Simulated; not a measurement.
Cost and result for the atomization energy of C$_{2}$H$_{10}$BNSi, SMILES `CNB[SiH2]C` (15 atoms, 14 bonds).

Cartesian coordinates in Å:
```
C 2.624 0.381 -0.059
N 1.190 0.203 0.015
B 0.398 -0.557 -0.830
Si -1.592 -0.663 -0.537
C -2.164 0.359 0.941
H 3.007 -0.186 -0.906
H 2.889 1.433 -0.197
H 3.117 0.023 0.850
H 0.764 0.706 0.779
H 0.953 -1.136 -1.726
H -2.323 -0.195 -1.753
H -2.011 -2.083 -0.327
H -1.919 1.416 0.806
H -3.245 0.285 1.079
H -1.689 0.014 1.864
```

The species carries charge 0 and has multiplicity 1. Geometry: relaxed with PBE0-D4/def2-TZVP. It is one conformer, not always the lowest. Program: an electronic-structure code. All runs use 4 threads of an INTEL XEON PLATINUM 8581C on a shared host. Times are those of one run each, without the atoms' runs, and a repeat can differ threefold. Electronic energies, without spin–orbit coupling; frozen cores. CCSD(T)/CBS adds CCSD(T) − MP2 in def2-TZVPP to the MP2 limit, and its time is that of the two runs behind it. T1 = 0.013. B3LYP takes the VWN-RPA correlation (the form of Gaussian; ORCA's B3LYP/G). HSE06 is the plane-wave form, built on full-range PBE exchange.

CCSD(T)/CBS is a level of theory with its own doubt, some kJ/mol a heavy atom from the limit and from the frozen cores, so smaller differences don't rank the functionals.

```tsv
level	functions	wall time
revPBE-D4/def2-TZVPP	306	2 s
PBE0-D4/def2-TZVPP	306	2.7 s
HSE06-D4/def2-TZVPP	306	3.2 s
r2SCANh-D4/def2-TZVPP	306	4 s
B3LYP-D4/def2-TZVPP (with forces)	306	4.5 s
B2PLYP/def2-TZVPP	306	5.5 s
PBE-QIDH/def2-TZVPP	306	6 s
CCSD(T)/def2-SVP	124	6 s
B97M-V/def2-TZVPP	306	6.5 s
ωB97M-V/def2-TZVPP (with forces)	306	9.5 s
MP2/def2-QZVPP	598	25 s
CCSD(T)/def2-TZVPP	306	6.9 min
CCSD(T)/CBS(def2)	–	7.3 min
```

What atomization energy does each give, and how far from CCSD(T)/CBS? (An estimate is asked.)

Computed: 
```
                            level  atomization (kJ/mol)  difference from CCSD(T)/CBS  per bond
             revPBE-D4/def2-TZVPP                5402.6                        -29.2      -2.1
               PBE0-D4/def2-TZVPP                5453.5                         21.7       1.6
              HSE06-D4/def2-TZVPP                5456.7                         24.9       1.8
            r2SCANh-D4/def2-TZVPP                5428.6                         -3.2      -0.2
B3LYP-D4/def2-TZVPP (with forces)                5465.3                         33.5       2.4
                B2PLYP/def2-TZVPP                5394.1                        -37.7      -2.7
              PBE-QIDH/def2-TZVPP                5409.6                        -22.2      -1.6
                 CCSD(T)/def2-SVP                5175.5                       -256.3     -18.3
                B97M-V/def2-TZVPP                5458.2                         26.4       1.9
 ωB97M-V/def2-TZVPP (with forces)                5460.9                         29.1       2.1
                   MP2/def2-QZVPP                5406.0                        -25.8      -1.8
               CCSD(T)/def2-TZVPP                5307.2                       -124.6      -8.9
                CCSD(T)/CBS(def2)                5431.8                          0.0       0.0
```

From PBE to PBE0 (25 % exact exchange), in def2-TZVPP and without D4, the atomization energy moves by −53.0 kJ/mol: exact exchange takes away binding that semilocal exchange gives to molecules. The D4 term adds +43.2 kJ/mol with B3LYP and +23.0 kJ/mol with PBE0; it sums over pairs of atoms, weighted by their polarisabilities, and B3LYP, whose exchange is more repulsive, gets the larger term. Leaving LDA and LC-ωPBE aside and taking each functional with its dispersion term where it has one, the values, not all of them listed here, spread over 155.3 kJ/mol, from BHLYP-D4 to PBE-D4. LDA lies +640.9 kJ/mol from PBE without D4, its usual overbinding.

Hardware for the timed runs behind this: 2 to 4 threads of Intel Xeon Platinum 8581C (where recorded). Some machines were shared with other jobs. The program was a development build.
